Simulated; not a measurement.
Input (HF/def2-TZVP):

Input:
```yaml
crystal:
  periodic: [false, false, false]
  atoms:
    - {symbol: W, position_ang: [0.02181433, 0.00429698, 0.00691849]}
    - {symbol: H, position_ang: [-0.55713025, -1.59540083, -0.15211076]}
    - {symbol: H, position_ang: [-1.05713034, 1.27742461, -0.35985745]}
basis:
  gaussian:
    orbitals: def2-TZVP
hamiltonian:
  xc: {name: HF}
magnetization: {spin_polarized: true, initial_magnetization: 2}
relax: {f_tol: 0.003, max_steps: 100}
```

End of the output:

```
mean field evaluation 480: about -1835.0923 eV, gradient 5.1e-5 eV
mean field -1835.18456545 eV, -67.4417888477 hartree, gradient 3.9e-8 eV, S^2 2.966818; 1 other end points of the search recorded, 0 dependent functions left out
the calculation of the forces begins
reference -1835.18456545 eV, -67.4417888477 hartree; 9, 7 occupied and 43, 45 virtual orbitals, 520 factors
relax step   5: F+E_penalty+E_count = -1835.18456545 eV  Δ(F+E_penalty+E_count) = -3.397e-6 eV  max|allowed force component| = 3.596e-4 eV/Å  Δτ_max = 0.0007 Å  (182 SCF iters, accepted)
integrals: 0.01 GiB planned
520 factors; integrals over basis functions are off by at most 1.1e-4 eV
mean field: 0.09 GiB planned
mean field evaluation 512: about -1834.5077 eV, gradient 1.6e-3 eV
mean field evaluation 544: about -1834.4851 eV, gradient 1.1e0 eV
mean field evaluation 576: about -1835.1153 eV, gradient 1.3e-1 eV
mean field evaluation 608: about -1835.1664 eV, gradient 1.1e-2 eV
mean field evaluation 640: about -1834.8328 eV, gradient 3.4e-1 eV
mean field evaluation 672: about -1833.7493 eV, gradient 2.4e0 eV
mean field evaluation 704: about -1833.5433 eV, gradient 3.9e0 eV
mean field evaluation 736: about -1833.8751 eV, gradient 1.2e-1 eV
mean field evaluation 768: about -1834.2678 eV, gradient 1.9e0 eV
mean field evaluation 800: about -1833.7206 eV, gradient 2.1e-1 eV
mean field evaluation 832: about -1833.4883 eV, gradient 1.9e0 eV
mean field evaluation 864: about -1834.5077 eV, gradient 3.8e-2 eV
mean field evaluation 896: about -1834.4552 eV, gradient 7.3e-1 eV
mean field evaluation 928: about -1833.7678 eV, gradient 4.8e0 eV
mean field -1835.18456545 eV, -67.4417888477 hartree, gradient 3.9e-8 eV, S^2 2.966818; 15 other end points of the search recorded, 0 dependent functions left out
the calculation of the forces begins
reference -1835.18456545 eV, -67.4417888477 hartree; 9, 7 occupied and 43, 45 virtual orbitals, 520 factors
Total energy: -1835.18456545 eV, -67.4417888477 hartree
Atom 0 at    -0.008056    -0.001587    -0.002555 Å, force    -0.000344    -0.000068    -0.000109 eV/Å
Atom 1 at    -0.530120    -1.661838    -0.142357 Å, force     0.000115     0.000360     0.000031 eV/Å
Atom 2 at    -1.054270     1.349745    -0.360138 Å, force     0.000229    -0.000292     0.000078 eV/Å
Dipole moment:     0.436241     0.085245     0.128877 e Å
```

The determinant is spin-contaminated: <S^2> is 2.97 against 2.00 for a pure state.
